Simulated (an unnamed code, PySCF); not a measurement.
C2H3ClF2Si (SMILES C=C[Si](F)(F)Cl), singlet, geometry from GFN2-xTB. Base run: CASSCF(6,5)/6-31G (PySCF).

The PySCF input:
```python
from pyscf import gto, scf, mcscf
import numpy

mol = gto.M(
    atom='''
C    -2.59448640    0.62910880    0.28989272
C    -1.45421486    0.84933525   -0.35102424
Si    0.19524280    0.12021878    0.14080785
F     0.08451162   -0.59646221    1.56669221
F     1.24880108    1.28061080    0.46766327
Cl    1.01143233   -1.13399652   -1.16627567
H    -2.64340193   -0.00355509    1.16062393
H    -3.52329432    1.07640349   -0.02620059
H    -1.46865961    1.49402805   -1.22145699
''',
    basis='6-31g',
    verbose=3,
)

mf = scf.RHF(mol)
mf.kernel()
mc = mcscf.CASSCF(mf, 5, 6)
mc.fix_spin_(ss=0.0)
mc.kernel()
occ = numpy.linalg.eigvalsh(mc.fcisolver.make_rdm1(mc.ci, mc.ncas, mc.nelecas))[::-1]
ss = mc.fcisolver.spin_square(mc.ci, mc.ncas, mc.nelecas)[0]
print('natural occupations', occ.round(4), ' <S^2>', round(ss, 4))
```

Programs used: unnamed code, PySCF; a row that names a program was run with it.

The base run was repeated with changes; each row names its change, and settings that it needs were set with it.

```tsv
change	ΔE vs base (mEh)	natural occupations	<S^2> of the state
base	0.000	2.00 1.98 1.92 0.09 0.02	0.00
fix_spin_ = off	0.000	2.00 1.98 1.92 0.09 0.02	0.00
active space = 2 electrons, 4 orbitals	…	…	0.00
orbitals = fixed (CASCI); correction = SC-NEVPT2	-476.1	2.00 2.00 1.95 0.05 0.00	0.00
solver = newton	0.000	2.00 1.98 1.92 0.09 0.02	0.00
conv_tol = 1e-5	0.012	2.00 1.98 1.92 0.09 0.02	0.00
start = MP2 natural orbitals	-0.500	2.00 1.99 1.91 0.09 0.01	0.00
correction = SC-NEVPT2	…	2.00 1.98 1.92 0.09 0.02	0.00
active space = 8 electrons, 7 orbitals	-28.758	2.00 1.98 1.98 1.93 0.07 0.02 0.02	0.00
active space = 6 electrons, 7 orbitals	-29.708	1.98 1.98 1.91 0.09 0.02 0.02 0.01	0.00
code = unnamed; correction = SC-NEVPT2, all electrons	…	-	-
```

Q: Some entries are withheld; supply them.

A: 
- active space = 2 electrons, 4 orbitals, ΔE vs base (mEh): 15.404
- active space = 2 electrons, 4 orbitals, natural occupations: 1.91 0.09 0.00 0.00
- correction = SC-NEVPT2, ΔE vs base (mEh): -473.4
- code = unnamed; correction = SC-NEVPT2, all electrons, ΔE vs base (mEh): -477.7

Active orbitals are taken around the Fermi level unless the row says otherwise; CASSCF can end in different local minima, and two programs can end on different orbitals. State-averaged rows give the lowest state.

The unnamed code warned in this series: other orbitals give a lower active-space energy.
